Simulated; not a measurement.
Values are calculated unless marked as measured or tabulated.
Ne2+, configuration [He] 2s2 2p4.

Level of theory: non-relativistic Kohn-Sham, BLYP, spin-unpolarised, spherical densities, point nucleus (a radial shooting solver on a logarithmic mesh with Libxc functionals).

Energy parts (eV):
part                     energy
total                 -3443.715
kinetic                3437.328
electron-nucleus      -7967.666
Hartree                1391.831
exchange-correlation   -305.209

Orbitals (lengths in bohr, moments of r in powers of bohr):
| orbital | occ. | eigenvalue (eV) | <r^4> |
|---|---|---|---|
| 1s | 2 | -881.2788 | 0.002959 |
| 2s | 2 | -77.8397 | 1.281 |
| 2p | 4 | -54.8674 | 1.576 |

The highest occupied level is 2p at -54.867 eV. Summed over all electrons, <r^2> = 5.065 bohr^2, which gives a Langevin (diamagnetic) susceptibility term of -4.01 x 10^-6 cm^3/mol. For comparison, the ionisation energy in NIST's Atomic Spectra Database is 63.423 eV (measured). In exact Kohn-Sham theory the highest level is minus the ionisation energy, but local and semilocal functionals leave it too shallow, through self-interaction and a potential that decays too fast; potentials with the right tail come closer. The electron density at the nucleus is 628 e/bohr^3. Virial ratio -V/T = 2.00186. The density falls to 0.001 e/bohr^3 at r = 2.39 bohr.

Beside tabulated values, note that spin-unpolarised runs miss the spin-polarisation part of the exchange energy of open shells.

The run behind this took 0.05 s of wall time on one thread of Arm Neoverse N1. The host was shared, so the time is rough.
